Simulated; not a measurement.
Delta-SCF ionisation energy (eV) across the periodic table, neutral atoms in their NIST ground configurations, period by period with the f blocks last; some elements are not shown. Calculated with a radial shooting solver on a logarithmic mesh with Libxc functionals: scalar-relativistic Kohn-Sham, PBE, spin-unpolarised, spherical densities, finite nucleus; Fermi nuclear charge, rms radius of each element as measured or else 0.836 A^(1/3) + 0.57 fm.

He 26.965
Li 5.296  Be 9.551  B 8.219  C 10.861  N 13.591  O 16.431  F 19.390  Ne 22.475
Mg 7.960  Al 5.761  Si 7.740  P 9.730  S 11.769  Cl 13.875  Ar 16.057
K 4.314  Ca 6.309  Sc 6.897  Ti 7.347  V 7.197  Cr 6.901  Mn 8.416  Fe 8.729  Co 6.471  Ni 6.318  Cu 8.148  Zn 9.889  Ga 5.688  Ge 7.444  As 9.149  Se 10.845  Br 12.554  Kr 14.289
Rb 4.153  Sr 5.885  Zr 7.137  Nb 6.637  Mo 6.890  Tc 8.153  Ru 7.292  Rh 7.460  Pd 9.115  Ag 7.757  Cd 9.272  In 5.364  Sn 6.875  Sb 8.317  Te 9.729  I 11.132  Xe 12.537
Cs 3.863  Ba 5.362  Lu 5.257  Hf 6.501  Ta 8.465  W 8.880  Re 9.245  Os 9.573  Ir 9.875  Pt 9.188  Au 9.402  Hg 10.681  Tl 5.169  Pb 6.578  Bi 7.915  Po 9.212  At 10.487  Rn 11.753
Fr 4.032  Ra 5.442  Lr 3.873  Rf 5.603  Db 6.638  Sg 7.627  Bh 8.586  Hs 9.526
La 6.033  Ce 6.237  Pr 5.721  Nd 5.798  Pm 5.873  Sm 5.946  Eu 6.019  Gd 6.645  Tb 6.163  Dy 6.235  Ho 6.308  Er 6.382  Tm 6.456  Yb 6.531
Ac 5.129  Th 6.208  Pa 5.389  U 5.405  Np 6.807  Pu 6.318  Am 6.381  Cm 5.211  Bk 6.512  Cf 6.580  Es 6.648  Fm 6.719  Md 6.790  No 6.864

Spin polarisation and multiplet splitting are left out, so open shells lie too high by an amount that depends on their filling. Spin-orbit splitting is averaged out at the scalar-relativistic level.

Cost: 210 timed runs behind this needed 0.02 to 3.7 s of wall time each (median 0.14 s), on one thread (processor not recorded).
